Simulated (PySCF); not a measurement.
# Spin states and ions at one geometry of Ra2H4

PySCF 2.14.0, RKS TPSS, Ra CRENBL with ECP78, H def2-SVP; non-relativistic Hamiltonian with scalar-relativistic core potentials where named; density fitting; no spin-orbit coupling; singlets restricted, open shells unrestricted. The geometry is relaxed for charge 0, singlet, vacuum:

```xyz
6

Ra    0.0000    0.5784    2.1020
Ra    0.0000    0.5784   -2.1020
H     1.4693    0.6492    0.0000
H    -1.4693    0.6492    0.0000
H     0.0000   -1.5767    3.1155
H     0.0000   -1.5767   -3.1155
```

Energies count from the relaxed state; an electron taken off or put on is at rest in vacuum. Charges and spins are Mulliken's.

| state | energy (eV) | spin squared | charge on Ra1 (e) | spin on Ra1 (e) | dipole about the centre of mass (D) |
| --- | --- | --- | --- | --- | --- |
| charge 0, singlet, vacuum | 0.00 | 0.00 | 0.95 | 0.00 | 11.55 |
| charge +1, doublet, vacuum | 6.14 | 0.76 | 1.26 | 0.02 | 5.99 |
| charge -1, doublet, vacuum | -0.53 | 0.75 | 0.48 | 0.48 | 4.55 |

Q: What does the state charge 0, triplet, vacuum give?

A: energy (eV) 2.63, spin squared 2.01, charge on Ra1 (e) 0.79, spin on Ra1 (e) 0.51, dipole about the centre of mass (D) 1.58.

With an electron taken off (doublet) the charges change, summed by element, by Ra +0.60 e, H +0.40 e. The vertical ionisation energy is 6.14 eV, against −ε(HOMO) = 4.05 eV of the relaxed state. The level lies 2.1 eV too high, as is usual for semilocal functionals and global hybrids, which keep a self-interaction error.

With an electron put on (doublet) the charges change, summed by element, by Ra -0.94 e, H -0.06 e. The vertical electron affinity is 0.53 eV, against −ε(LUMO) = 1.60 eV of the relaxed state. The basis has no diffuse functions, which an added electron needs. The added electron's level lies above zero.

Open shells may have lower solutions than those found. Hard to converge, so the more doubtful: charge 0, triplet, vacuum; charge +1, doublet, vacuum.

No frequency check is given that shows the relaxed geometry to be a minimum.

Cost: 5 timed runs behind this (inputs of 6 atoms) took 3.5 to 92 s of wall time each (median 38 s), on 2 threads of Arm Neoverse V1. The hosts were shared with other jobs, which can slow a run.
